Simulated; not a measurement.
Reactions of C4H7Cl, SMILES `C=CC(C)Cl`.

Computed with an electronic-structure code on PBE0-D4/def2-TZVP structures; ΔE is electronic, products minus reactants. CBS: MP2 limit from def2 TZ/QZ plus the TZ coupled-cluster correction, frozen cores. This one scheme is used for every species. DFT in def2-TZVPP. For Br, Sc outer-core shells are correlated without core-valence functions, which leaves a few kJ/mol of doubt a bond. Scalar relativity is left out up to krypton. Each species was taken in one conformer, which may not be the lowest.

```
                                                            reaction  B2PLYP (eV)  MP2/CBS(def2) (eV)
                              `C=CC(C)Cl` + HBr → `CC(Cl)Br` + `C=C`         0.36                0.36
                              `C=CC(C)Cl` + HBr → `C=CC(Cl)Br` + CH₄         0.22                0.20
                           `C=CC(C)Cl` + `COCO` → `C=COCOC` + `CCCl`         0.26                0.40
                             `C=CC(C)Cl` + `CCS` → `C=CSCC` + `CCCl`         0.01                0.01
                     `C=CC(C)Cl` + `N=C=C=O` → `CN=C=C=O` + `C=CCCl`         0.18                0.26
`C=CC(C)Cl` + `[OH][Sc]([Cl])[Cl]` → `C[O][Sc]([Cl])[Cl]` + `C=CCCl`         0.52                0.67
                            `C=CC(C)Cl` + CH₃OH → `COC(C)Cl` + `C=C`         0.15                0.27
```

Give the CCSD(T)/CBS values in the same order. (An estimate is asked.)

Computed: 0.37, 0.25, 0.34, 0.04, 0.27, 0.60, 0.21 eV.

Largest T1 diagnostic: 0.019, for `N=C=C=O`.

Wall times of runs on species here (2 to 14 atoms): PBE0-D4/def2-TZVPP single point (18 runs), 0.25 to 6.5 s each on 2 to 4 threads, plus one NVIDIA H100 GPU for 2 of the runs; PBE0-D4/def2-TZVP vibrational analysis (15 runs), 1.7 s to 2.9 min each on 2 to 4 threads. They ran on various AMD EPYC, Arm Neoverse and Intel Xeon processors (where recorded). Some hosts and some GPUs were shared, and the program was a development build.
